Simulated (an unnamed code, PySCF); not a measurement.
The PySCF input:
```python
from pyscf import gto, scf, dft

mol = gto.M(
    atom='''
C     2.190902   -0.871421    0.223980
O     1.089555    0.014586    0.213564
Si   -0.452737    0.161364   -0.049724
C    -0.928348    1.938639    0.292345
C    -1.514130   -1.280166   -0.614797
H     2.203411   -1.485962   -0.674627
H     2.138139   -1.509466    1.105658
H     3.094677   -0.264860    0.267863
H    -1.379969    2.406729   -0.580926
H    -1.658739    2.008200    1.097056
H    -0.054264    2.527349    0.578178
H    -1.415792   -2.136999    0.056227
H    -1.224479   -1.621626   -1.611355
H    -2.571646   -1.021452   -0.659606
''',
    basis='def2-svp',
    charge=1,
    spin=0,
    verbose=4,
)

mf = dft.RKS(mol)
mf.xc = 'pbe0'
mf.grids.atom_grid = (99, 590)
mf.grids.prune = None
mf.kernel()
```

Question: Write the same job for the unnamed code.

Answer: This is not unique; one that fits is 
Unnamed-code input:
```yaml
crystal:
  periodic: [false, false, false]
  atoms:
    - {symbol: C, position_ang: [2.19090176, -0.87142099, 0.22398018]}
    - {symbol: O, position_ang: [1.08955479, 0.01458566, 0.21356373]}
    - {symbol: Si, position_ang: [-0.45273702, 0.16136378, -0.04972448]}
    - {symbol: C, position_ang: [-0.92834794, 1.93863892, 0.29234479]}
    - {symbol: C, position_ang: [-1.51413006, -1.28016632, -0.61479733]}
    - {symbol: H, position_ang: [2.20341066, -1.48596167, -0.67462738]}
    - {symbol: H, position_ang: [2.13813902, -1.50946644, 1.10565763]}
    - {symbol: H, position_ang: [3.09467653, -0.26486022, 0.26786336]}
    - {symbol: H, position_ang: [-1.37996895, 2.40672912, -0.58092587]}
    - {symbol: H, position_ang: [-1.65873895, 2.00819984, 1.09705599]}
    - {symbol: H, position_ang: [-0.05426394, 2.52734936, 0.57817808]}
    - {symbol: H, position_ang: [-1.41579209, -2.13699941, 0.05622657]}
    - {symbol: H, position_ang: [-1.22447893, -1.62162649, -1.61135523]}
    - {symbol: H, position_ang: [-2.57164617, -1.02145209, -0.65960617]}
basis:
  gaussian:
    orbitals: def2-SVP
hamiltonian:
  xc: pbe0
total_charge: 1
accuracy: high
```

Both were run: PySCF gave -483.636732 Eh and the unnamed code -483.636732 Eh, 0.000 mEh apart.
